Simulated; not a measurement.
A set of 12 reactions (isomerisation), with CCSD(T)/CBS values in kJ/mol:

| reaction | ΔE |
| --- | --- |
| `B[SiH](F)CC` → `CC([SiH3])BF` | -53.4 |
| `C=C[SiH](C)O` → `CC(C)O[SiH]` | 151.9 |
| `C[SiH2]N[SiH2]O` → `CN([SiH3])[SiH2]O` | 90.2 |
| `CCNN` → `CNNC` | 33.5 |
| `CC1CCCC1` → `C/C=C/CCC` | 59.3 |
| `C#CC(F)CCl` → `FC#CCCCl` | 54.2 |
| `CCC(CC)C(C)C` → `CCCC(CC)CC` | 0.9 |
| `C[SiH2]N[SiH2]O` → `NC([SiH3])[SiH2]O` | 224.0 |
| `C/C=C(\F)CF` → `FC1(F)CCC1` | -30.6 |
| `CO[Si]C` → `C1C[SiH2]O1` | -42.5 |
| `N/C=N\CC=O` → `C=NC(=N)OC` | 40.7 |
| `CB(S)CF` → `BCSCF` | 185.4 |

Gas-phase electronic energies from the program, PBE0-D4/def2-TZVP geometries. CCSD(T)/CBS adds triple-zeta CCSD(T) − MP2 to the extrapolated MP2 energy (def2 sets, frozen cores). Double bonds are as drawn, so ΔE can hold a change between cis and trans. DFT in def2-TZVPP. B3LYP here is the variant with VWN-RPA as its local correlation; programs differ in this. Each species was taken in one conformer, which may not be the lowest.

(1) Give the mean, mean absolute and largest difference (level minus CCSD(T)/CBS, kJ/mol) for: PBE-D4, r2SCAN-D4, B3LYP-D4, PBE, r2SCAN, B3LYP, HF/def2-TZVPP, MP2/def2-TZVPP, CCSD/def2-TZVPP, HF/def2-QZVPP, MP2/def2-QZVPP, HF/CBS(def2), MP2/CBS(def2), CCSD/CBS(def2). (Estimate.)

The largest T1 diagnostic in the set is 0.015, for `N/C=N\CC=O` (customary mark 0.02).

CCSD(T)/CBS is a level of theory with its own doubt, and the functionals carry their triple-zeta basis error, so these figures describe this set and don't rank the functionals.

Results:

(1) The program gave:
| level | mean | mean absolute | largest |
| --- | --- | --- | --- |
| PBE-D4 | -4.4 | 7.9 | -21.0 |
| r2SCAN-D4 | -0.7 | 4.1 | 7.7 |
| B3LYP-D4 | -1.3 | 6.8 | 16.8 |
| PBE | -4.7 | 8.0 | -18.8 |
| r2SCAN | -0.7 | 4.3 | -7.9 |
| B3LYP | -1.7 | 7.3 | -21.9 |
| HF/def2-TZVPP | -1.3 | 8.7 | -17.7 |
| MP2/def2-TZVPP | 0.1 | 5.1 | -11.1 |
| CCSD/def2-TZVPP | -1.2 | 2.3 | -7.6 |
| HF/def2-QZVPP | -1.2 | 9.2 | 18.6 |
| MP2/def2-QZVPP | 1.0 | 5.3 | -12.0 |
| HF/CBS(def2) | -1.1 | 9.3 | 18.8 |
| MP2/CBS(def2) | 1.6 | 5.6 | -12.6 |
| CCSD/CBS(def2) | 0.3 | 1.1 | 3.5 |

Wall-clock times of runs on species here (10 to 26 atoms): PBE-D4/def2-TZVPP single point (23 runs), 1 to 7 s each on 2 to 6 threads, plus one NVIDIA H100 GPU for 6 of the runs; r2SCAN-D4/def2-TZVPP single point (23 runs), 1.6 to 10 s each on 2 to 6 threads, plus one NVIDIA H100 GPU for 6 of the runs; PBE0-D4/def2-TZVP relaxation (23 runs), 7 s to 1.9 min each on 2 to 6 threads, plus one NVIDIA H100 GPU for 6 of the runs; PBE0-D4/def2-TZVP vibrational analysis (10 runs), 48 s to 5.1 min each on 2 to 4 threads. They ran on various AMD EPYC, Arm Neoverse and Intel Xeon processors (where recorded). Some hosts and some GPUs were shared, so the times are rough. The program was a development build.
